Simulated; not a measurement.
Rn+, 85 electrons, occupied as [Hg] 6p5. Calculated with a radial shooting solver on a logarithmic mesh with Libxc functionals: Dirac Kohn-Sham, PBE, spin-unpolarised, spherical densities, finite nucleus; open shells fill j = l - 1/2 first; Fermi nuclear charge, rms radius 5.6915 fm.

Spin-orbit splittings of the eigenvalues, e(l+1/2) - e(l-1/2), with zeta = 2 splitting/(2l+1) and mean radii in bohr:

| shell | occ. | splitting (eV) | zeta (eV) | <r> j=l-1/2 | <r> j=l+1/2 |
|---|---|---|---|---|---|
| 2p | 6 | 2750 | 1834 | 0.05103 | 0.06045 |
| 3p | 6 | 622.1 | 414.7 | 0.1532 | 0.1703 |
| 3d | 10 | 130.3 | 52.10 | 0.1475 | 0.1526 |
| 4p | 6 | 156.4 | 104.2 | 0.3563 | 0.3915 |
| 4d | 10 | 29.13 | 11.65 | 0.3924 | 0.4034 |
| 4f | 14 | 7.041 | 2.012 | 0.4044 | 0.4102 |
| 5p | 6 | 32.67 | 21.78 | 0.8115 | 0.8955 |
| 5d | 10 | 4.423 | 1.769 | 1.057 | 1.092 |
| 6p | 5 | 3.933 | 2.622 | 2.154 | 2.443 |

Time and hardware: the calculation behind this took 0.19 s of wall time on one thread (processor not recorded).
